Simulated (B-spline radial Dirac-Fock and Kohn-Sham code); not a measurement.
## Core and valence levels of Lr⁴⁸⁺

System: the Lr⁴⁸⁺ ion, configuration [Kr] 4d10 4f9; nuclear rms radius 5.9465 fm (A = 266).

Input file task.json (cfg lists n, l and occupation; rrms is the nuclear radius in fm):

```json
{"items": [{
  "Z": 103,
  "q": 48,
  "cfg": [[1, 0, 2], [2, 0, 2], [2, 1, 6], [3, 0, 2], [3, 1, 6], [3, 2, 10], [4, 0, 2], [4, 1, 6], [4, 2, 10], [4, 3, 9]],
  "A": 266,
  "rrms": 5.9465,
  "do": ["binding"]
}]}
```

Run with: `python xray_run.py task.json out`

The computed values come from a radial B-spline solver: Dirac-Fock ΔSCF + Breit + QED. No correlation. Energies are counted from the vacuum level.

All terms are in eV, carry their sign (relaxation lowers the binding energy) and add up to the binding energy; ⟨r⟩ is the mean radius of the orbital in the initial state.

```
subshell  −ε (Koopmans)  relaxation    Breit  self-energy  vacuum polarisation  binding energy  ⟨r⟩ (bohr)
       K       156293.1      -89.58  -718.10      -550.82               164.88        155099.5       0.011
      L1        32419.0      -43.52   -96.16       -98.21                29.02         32210.2       0.047
      L2        31444.9      -50.16  -159.22       -15.21                 5.26         31225.6       0.037
      L3        24603.3      -41.56   -76.81        -9.28                -0.76         24474.9       0.049
      M1        10058.2      -17.09   -21.07       -23.30                 7.00         10003.7       0.123
      M2         9612.1      -18.76   -34.51        -4.34                 1.43          9555.9       0.115
      M3         7961.9      -14.94   -16.05        -2.73                -0.23          7927.9       0.135
      M4         7282.7      -18.32   -15.07         1.16                -0.26          7250.2       0.116
      M5         6974.6      -17.10   -10.36         0.42                -0.23          6947.4       0.122
      N1         4121.9       -3.49    -6.27        -6.94                 2.10          4107.3       0.259
      N2         3912.4       -3.75    -9.95        -1.26                 0.44          3897.9       0.255
      N3         3419.9       -2.67    -4.40        -0.82                -0.07          3412.0       0.288
      N4         3094.5       -3.08    -3.87         0.30                -0.07          3087.8       0.279
      N5         3005.0       -2.74    -2.56         0.09                -0.07          2999.7       0.288
    N6,7         2590.0       -3.47    -0.99         0.25                -0.05          2585.7       0.267
```

For the deepest level, K (1s), the Breit terms make up -0.463 % of the binding energy, QED -0.249 % and orbital relaxation -0.058 %.

Spin-orbit splittings: 2p 6750.7 eV, 3p 1628.0 eV, 3d 302.8 eV, 4p 485.9 eV, 4d 88.08 eV.

Going to the tabulated ground configuration of the next ion removes an electron from N6,7 (4f), computed at 2585.7 eV. NIST lists 2470 ± 120 eV as the ionisation energy of this species (theoretical), -115.73 eV from the computed value, within the stated uncertainty.
